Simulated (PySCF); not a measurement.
**From a computed spectrum to the compound**

A species of 19 atoms with charge 4 has these harmonic modes (BP86, small Gaussian bases with core potentials, PySCF 2.14.0):

```json
{"cm⁻¹": "39", "km/mol": "0.0", "symmetry": "t2u"}
{"cm⁻¹": "39", "km/mol": "0.0", "symmetry": "t2u"}
{"cm⁻¹": "39", "km/mol": "0.0", "symmetry": "t2u"}
{"cm⁻¹": "71", "km/mol": "16.2", "symmetry": "t1u"}
{"cm⁻¹": "71", "km/mol": "16.2", "symmetry": "t1u"}
{"cm⁻¹": "71", "km/mol": "16.2", "symmetry": "t1u"}
{"cm⁻¹": "94", "km/mol": "0.0", "symmetry": "t2g"}
{"cm⁻¹": "94", "km/mol": "0.0", "symmetry": "t2g"}
{"cm⁻¹": "94", "km/mol": "0.0", "symmetry": "t2g"}
{"cm⁻¹": "232", "km/mol": "0.0", "symmetry": "t1g"}
{"cm⁻¹": "232", "km/mol": "0.0", "symmetry": "t1g"}
{"cm⁻¹": "232", "km/mol": "0.0", "symmetry": "t1g"}
{"cm⁻¹": "243", "km/mol": "0.0", "symmetry": "t2u"}
{"cm⁻¹": "243", "km/mol": "0.0", "symmetry": "t2u"}
{"cm⁻¹": "243", "km/mol": "0.0", "symmetry": "t2u"}
{"cm⁻¹": "265", "km/mol": "154.2", "symmetry": "t1u"}
{"cm⁻¹": "265", "km/mol": "154.2", "symmetry": "t1u"}
{"cm⁻¹": "265", "km/mol": "154.2", "symmetry": "t1u"}
{"cm⁻¹": "286", "km/mol": "0.0", "symmetry": "t2g"}
{"cm⁻¹": "286", "km/mol": "0.0", "symmetry": "t2g"}
{"cm⁻¹": "286", "km/mol": "0.0", "symmetry": "t2g"}
{"cm⁻¹": "331", "km/mol": "0.0", "symmetry": "eg"}
{"cm⁻¹": "331", "km/mol": "0.0", "symmetry": "eg"}
{"cm⁻¹": "344", "km/mol": "128.4", "symmetry": "t1u"}
{"cm⁻¹": "344", "km/mol": "128.4", "symmetry": "t1u"}
{"cm⁻¹": "344", "km/mol": "128.4", "symmetry": "t1u"}
{"cm⁻¹": "359", "km/mol": "0.0", "symmetry": "a1g"}
{"cm⁻¹": "822", "km/mol": "0.0", "symmetry": "t1g"}
{"cm⁻¹": "822", "km/mol": "0.0", "symmetry": "t1g"}
{"cm⁻¹": "822", "km/mol": "0.0", "symmetry": "t1g"}
{"cm⁻¹": "822", "km/mol": "0.0", "symmetry": "t2u"}
{"cm⁻¹": "822", "km/mol": "0.0", "symmetry": "t2u"}
{"cm⁻¹": "822", "km/mol": "0.0", "symmetry": "t2u"}
{"cm⁻¹": "822", "km/mol": "75.8", "symmetry": "t1u"}
{"cm⁻¹": "822", "km/mol": "75.8", "symmetry": "t1u"}
{"cm⁻¹": "822", "km/mol": "75.8", "symmetry": "t1u"}
{"cm⁻¹": "822", "km/mol": "0.0", "symmetry": "t2g"}
{"cm⁻¹": "822", "km/mol": "0.0", "symmetry": "t2g"}
{"cm⁻¹": "822", "km/mol": "0.0", "symmetry": "t2g"}
{"cm⁻¹": "2101", "km/mol": "1135.9", "symmetry": "t1u"}
{"cm⁻¹": "2101", "km/mol": "1135.9", "symmetry": "t1u"}
{"cm⁻¹": "2101", "km/mol": "1135.9", "symmetry": "t1u"}
{"cm⁻¹": "2102", "km/mol": "0.0", "symmetry": "eg"}
{"cm⁻¹": "2102", "km/mol": "0.0", "symmetry": "eg"}
{"cm⁻¹": "2128", "km/mol": "0.0", "symmetry": "a1g"}
{"cm⁻¹": "3154", "km/mol": "0.0", "symmetry": "eg"}
{"cm⁻¹": "3154", "km/mol": "0.0", "symmetry": "eg"}
{"cm⁻¹": "3155", "km/mol": "475.9", "symmetry": "t1u"}
{"cm⁻¹": "3155", "km/mol": "475.9", "symmetry": "t1u"}
{"cm⁻¹": "3155", "km/mol": "475.9", "symmetry": "t1u"}
{"cm⁻¹": "3158", "km/mol": "0.0", "symmetry": "a1g"}
```

Which species is it, and in which structure?

[Hf(HCN)6]4+ (singlet):
```xyz
19

Hf    0.0000    0.0000    0.0000
N     0.0000    0.0000    2.2379
C     0.0000    0.0000    3.4087
H     0.0000    0.0000    4.5218
N     0.0000    0.0000   -2.2379
C     0.0000    0.0000   -3.4087
H     0.0000    0.0000   -4.5218
N     2.2379    0.0000    0.0000
C     3.4087    0.0000    0.0000
H     4.5218    0.0000    0.0000
N     0.0000    2.2379    0.0000
C     0.0000    3.4087    0.0000
H     0.0000    4.5218    0.0000
N    -2.2379    0.0000    0.0000
C    -3.4087    0.0000    0.0000
H    -4.5218    0.0000    0.0000
N     0.0000   -2.2379    0.0000
C     0.0000   -3.4087    0.0000
H     0.0000   -4.5218    0.0000
```
Ideal gas at 298.15 K and 1 bar: S = 577.0 J/(mol K), Cp = 266.3 J/(mol K), H − H(0 K) = 52.0 kJ/mol (rigid rotor, harmonic modes, spin degeneracy alone; the modes under 60 cm⁻¹ make these uncertain). 
 This is one of several that fit.

The PySCF run behind this (19 atoms in its input) took 2.6 min on 4 threads of Intel Xeon 6975P-C (Granite Rapids). The host was shared with other jobs, which can slow a run.
